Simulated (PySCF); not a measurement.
Calculated NMR parameters of FC(F)=C(F)CN[SiH3]

| Item | Value |
| --- | --- |
| Formula | C3H6F3NSi |
| SMILES | FC(F)=C(F)CN[SiH3] |
| InChI | InChI=1S/C3H6F3NSi/c4-2(1-7-8)3(5)6/h7H,1H2,8H3 |
| Point group of the computed structure | C1 |
| Degrees of unsaturation | 1 |
| Carbon signals | 3 |
| Proton signals | 3 |

Atom-mapped SMILES (the numbers label the heavy atoms): `[F:1][C:2]([F:3])=[C:4]([F:5])[CH2:6][NH:7][SiH3:8]`. Each H is labelled by its parent atom.

PySCF calculation with shieldings: GIAO PBE0/pcSseg-1 and GFN2-xTB geometry; one conformer, averaged over atoms made equivalent by symmetry, fast rotation or ring inversion, no relativistic terms, no solvent model.

Shifts are taken against calculated references (same method and geometry level): ¹H (σref 31.72), ¹³C (σref 186.93), ²⁹Si (σref 349.16) against TMS; ¹⁹F (σref 170.95) against CFCl3; ¹⁵N (σref 267.73) vs NH3.

```tsv
carbon	δC, type	δH (multiplicity)	HMBC from (2–3 bonds)	span of the C tensor (ppm)
C2	166.9, C	–	H(C6)	95
C4	142.6, C	–	H(C6)	76
C6	47.4, CH2	3.82 (m)	H(Si8)	38
```

Other nuclei:
```tsv
atoms	nucleus	environment	δ (ppm)	σ (ppm)
H(Si8)	¹H	hydrogen on a silicon bonded to N	4.71	27.01
H(N7)	¹H	hydrogen on a nitrogen bonded to C, Si	-0.08	31.79
F3	¹⁹F	vinylic fluorine	-107.4	278.4
F1	¹⁹F	vinylic fluorine	-128.7	299.6
F5	¹⁹F	vinylic fluorine	-186.3	357.3
Si8	²⁹Si	silicon bonded to N, 3 H	-51.8	401.0
N7	¹⁵N	nitrogen bonded to C, Si, H	27.6	240.1
```

1. Carbon types of the structure: 2 × C, 1 × CH2, leaving 4 H on heteroatoms.
2. δC 166.9, 142.6: fully substituted alkene carbon.
3. δC 47.4: allylic sp3 CH2 bonded to N; deshielded by the electronegative neighbour.
4. δH 4.71: hydrogen on a silicon bonded to N.
5. δH 3.82: hydrogen on an allylic sp3 CH2 bonded to N; its carbon carries N, an electronegative neighbour.
6. δH -0.08: hydrogen on a nitrogen bonded to C, Si; labile proton, position sensitive to the medium.

OH/NH shifts are gas-phase values; hydrogen bonding in solution moves them, usually downfield. Splittings by ¹⁹F in the carbon and heteronuclear signals aren't shown, as no couplings were computed. Shifts are as computed. Against solution values, carbons near 30 ppm lie about +3 ppm off and those near 130 ppm about +5 ppm (rms about the fit 2.1 ppm; single classes can miss by 10 ppm). Of 1328 compounds with measured shifts, 309 miss one by over three times the rms of a fit or turn the order of signals round; such compounds aren't used in these exercises. Signals without a measured value on file couldn't be tested in this way; 1H shifts scatter by 0.2 ppm about their fit, and single ones miss by 0.5 ppm. Unscaled 19F shifts against computed CFCl3 carry errors that often reach 10 to 50 ppm. Experimental scales use liquid or dissolved standards, which lie at an offset from isolated NH3 (liquid NH3: subtract about 20 ppm). No couplings were computed; multiplicities are counted from neighbouring protons, with m where these are inequivalent, close in shift, in a saturated or five-membered ring or joined by F or P, and br s for small geminal =CH2 splittings.

The PBE0/pcSseg-1 NMR shielding run behind this (14 atoms in its input) took 44 s of wall time on one thread of Arm Neoverse N1, with a peak memory of 0.78 GiB. The host was shared with other jobs, which can slow a run.
